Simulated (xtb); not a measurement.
Intended: C₄H₁₀O, charge +1, doublet, at a GFN2-xTB geometry (a state made from the parent by changing its charge; the spin is typed, not shown lowest), atoms displaced at random by about 0.06 Å a coordinate, GFN2-xTB (xtb).

xtb was given this input:
```
$ xtb mol.xyz --gfn 2 --chrg 1 --uhf 1 --ohess --alpb thhf --json

# file mol.xyz
15

C     -0.18113741    -1.34528082    -0.62306822
C     -0.17968218    -0.15681933     0.15871974
C     -0.42106347     1.02398464    -0.99339101
C      1.39717727     0.28455839     0.40989659
O     -0.81187350     0.04163272     1.12636909
H      0.57532516    -1.46831133    -1.53328323
H      0.20082358    -2.28754367     0.03965047
H     -1.22760554    -1.66803898    -0.98436072
H     -0.31723280     1.93746470    -0.40995807
H      0.23474526     1.21531838    -1.96077398
H     -1.30210300     1.01639156    -1.26606820
H      1.98927761     0.30021236    -0.43672274
H      1.68539933    -0.41684934     1.24205842
H      1.46504824     1.36797369     0.97594232
H     -1.43963875    -0.72427745     1.31919130
```

Output, abridged:

```
   ID    Z sym.   atoms
    1    6 C      1-4
    2    8 O      5
    3    1 H      6-15

           -------------------------------------------------
          |                Calculation Setup                |
           -------------------------------------------------

########################################################################
[ERROR] Program stopped due to fatal error
-2- Could not setup defaults
-1- solv_model_loadInternalParam: solvent: 'thhf' is not parametrized
########################################################################
```

Problem. Why isn't this the intended calculation, and what should change?

Solution. The solvent name is misspelt. The program stops before any SCF cycle: `-1- solv_model_loadInternalParam: solvent: 'thhf' is not parametrized`. Mend: a solvent from the ALPB list, or none as in the mended run.
```diff
-$ xtb mol.xyz --gfn 2 --chrg 1 --uhf 1 --ohess --alpb thhf --json
+$ xtb mol.xyz --gfn 2 --chrg 1 --uhf 1 --ohess --json
```
The mended run converges to -17.21696 Eh.
